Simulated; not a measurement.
`[OH][GeH2][CH2][SiH](O)Cl`, charge 0, multiplicity 1.

Problem. Give a relaxed structure at PBE0-D4/def2-TZVP. (Best estimate.)

Solution. The program gave:
Z-matrix (Å, degrees):
```
Ge
C 1 1.968
O 1 1.782 2 109.2
H 1 1.534 2 111.9 3 114.9
H 1 1.541 2 109.5 3 -120.7
Si 2 1.842 1 112.3 3 16.2
H 2 1.093 1 108.7 3 137.4
H 2 1.093 1 109.5 3 -105.0
H 3 0.963 1 110.3 2 -58.1
O 6 1.649 2 107.0 1 42.9
Cl 6 2.064 2 111.4 1 161.1
H 6 1.479 2 113.4 1 -80.2
H 10 0.959 6 117.8 2 163.7
```
This is one stationary point; other conformers may exist.

Wall-clock time of a run on this molecule (13 atoms): PBE0-D4/def2-TZVP relaxation, 61 s. It ran on one NVIDIA H100 GPU, with 2 threads of AMD EPYC 7R13. The host and GPU were shared, and the program was a development build.
